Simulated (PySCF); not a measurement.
Species: C₃H₁₂OSi₂.
InChI=1S/C3H12OSi2/c1-4-2-3(5)6/h3H,2H2,1,5-6H3

Torsions of this conformer, `[CH3:1][O:2][CH2:3][CH:4]([SiH3:5])[SiH3:6]`: C1–O2–C3–C4 176°, O2–C3–C4–Si5 -46°.

The closed-shell ground state was solved at several levels (PySCF, density fitting, gas phase, non-relativistic). Isolated species at its PBE0-D3(BJ)/def2-SVP geometry (one conformer only).

```csv
level,basis functions,total energy (Eh),HOMO (eV),LUMO (eV),gap (eV),dipole (D)
CAM-B3LYP/def2-SVPD,227,-775.3195,-9.18,1.07,10.25,1.68
PBE0/pcSseg-1,176,-775.2007,-7.65,0.60,8.25,1.75
```

(1) What might CAM-B3LYP/pcSseg-1 (176 basis functions) give for the same quantities?

(2) Over all these levels, which gives the widest orbital gap and which the narrowest?

(3) How far do the dipole and the HOMO energy spread over the levels?

Results:

(1) Total energy -775.5959 Eh, HOMO -9.08 eV, LUMO 1.60 eV, gap 10.68 eV, dipole 1.75 D.

(2) CAM-B3LYP/pcSseg-1 (range-separated hybrid) has the widest, 10.68 eV, and PBE0/pcSseg-1 (global hybrid, 25 % exact exchange) the narrowest, 8.25 eV. The two share the basis. From the narrowest to the widest the HOMO moves by -1.43 eV and the LUMO by +1.00 eV.

(3) The dipole runs from 1.68 to 1.75 D (mean 1.72 D) and the HOMO from -9.18 to -7.65 eV.

Wall-clock times with 18 atoms in the input: PBE0/pcSseg-1 NMR shielding, 22 s; CAM-B3LYP/pcSseg-1 NMR shielding, 30 s; TDDFT CAM-B3LYP/def2-SVPD, 4.8 min. They ran on one thread (processor not recorded). This isn't a like-for-like benchmark.
